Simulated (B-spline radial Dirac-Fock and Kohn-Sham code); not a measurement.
## Fr⁺: non-radiative channels of the L1 vacancy

System: Fr⁺ in the configuration [Xe] 4f14 5d10 6s2 6p6.

Input file task.json (cfg lists n, l and occupation; rrms is the nuclear radius in fm):

```json
{"items": [{
  "Z": 87,
  "q": 1,
  "cfg": [[1, 0, 2], [2, 0, 2], [2, 1, 6], [3, 0, 2], [3, 1, 6], [3, 2, 10], [4, 0, 2], [4, 1, 6], [4, 2, 10], [4, 3, 14], [5, 0, 2], [5, 1, 6], [5, 2, 10], [6, 0, 2], [6, 1, 6]],
  "A": 223,
  "rrms": 5.6951,
  "do": ["binding", "quiet", "decay"],
  "holes": ["K", "L1", "L2", "L3", "M1", "M2", "M3", "M4", "M5", "N1", "N2", "N3", "N4", "N5", "N6", "N7"]
}]}
```

Launch: `python xray_run.py task.json out`

The computed values come from a radial atomic solver: independent-particle rates on relativistic LDA orbitals of the hole state (multipoles up to L = 3, Coulomb Auger matrix elements, transition energies from Dirac-Fock). Kinetic energies are configuration averages from the vacuum level; the two-hole energies are estimated from single-hole states.

| transition | kinetic energy (eV) | width (meV) | share (%) |
| --- | --- | --- | --- |
| L1-L3M4 | 344.4 | 3440 | 25.7 |
| L1-L2N7 | 438.0 | 270 | 2.0 |
| L1-L3M5 | 489.4 | 4320 | 32.3 |
| L1-L3N1 | 2396.4 | 252 | 1.9 |
| L1-L3N4 | 2952.5 | 475 | 3.5 |
| L1-L3N5 | 2986.2 | 570 | 4.3 |
| L1-L3N6 | 3304.9 | 350 | 2.6 |
| L1-L3N7 | 3312.9 | 427 | 3.2 |
| L1-M1M3 | 10241.9 | 234 | 1.7 |
| L1-M4M5 | 12406.4 | 304 | 2.3 |

Coster-Kronig rates are the weakest part of this model and often come out 1.5 to 2.5 times too large. The listed channels hold 80 % of the non-radiative rate. Summed by principal shells, of 13.4 eV in all: LLM 58.0 %, LLN 22.1 %, LMM 10.3 %, LMN 4.3 %, LLO 3.5 %, LMO 0.8 %.
